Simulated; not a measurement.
Species: FeH, net charge 0, quartet state. The spin state was set by rule; other spins were not relaxed. SMILES: [FeH]

Atoms: Fe1, H2. Bonds: Fe1-H2.

Optimised bond lengths (Å) and angles (degrees) at several levels: SVWN5/def2-TZVP with the program; PBE0/def2-TZVP with the program; MP2/def2-TZVP with the program. All three are spin-unrestricted. The Hartree–Fock reference under MP2 is heavily spin-contaminated (⟨S²⟩ = 4.75, against 3.80 with SVWN5 and 3.90 with PBE0), so the MP2 length is not that of a pure quartet.

```
coordinate  SVWN5/def2-TZVP  PBE0/def2-TZVP  MP2/def2-TZVP
----------  ---------------  --------------  -------------
Fe1-H2                1.518             ___          1.647
```

Question: Some entries are withheld; supply them.

Answer: 
- Fe1-H2, PBE0/def2-TZVP: 1.571
